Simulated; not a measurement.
The gradient vanishes at this geometry of [diphosphane]+ (point group Cs).

```xyz
6

P     -1.1157     0.0000    -0.3948
P      1.0531     0.0000    -0.3088
H     -1.1954     1.0776     0.5450
H     -1.1952    -1.0776     0.5450
H      1.6922    -1.1598     0.1938
H      1.6921     1.1598     0.1938
```
Charge +1, spin multiplicity 2.

Q: A frequency calculation with PBE/def2-TZVP, unrestricted follows. What does it show?

A: First-order saddle, 75i cm⁻¹. Vibrational wavenumbers (cm⁻¹): 75i, 428, 432, 509, 582, 764, 988, 1010, 2314, 2343, 2391, 2445. The lowest imaginary mode moves mainly H6, H5, H4, H3. Stepping along it and relaxing lowers the energy by 0.03 kcal/mol: the bonds are kept (that point against this one: another conformation, H–P–P–H torsions 1/39/97/136° against 19/116°), and the point group is then C1 (minimum). Another start of this set ends 9.22 kcal/mol lower than that C1 minimum (same bonds; that end against the C1 minimum: sorted bond angles differing by up to 18°; H–P–P–H torsions 74/180° against 1/39/97/136°; C2h). At both the saddle and the C1 minimum <S²> = 0.75.
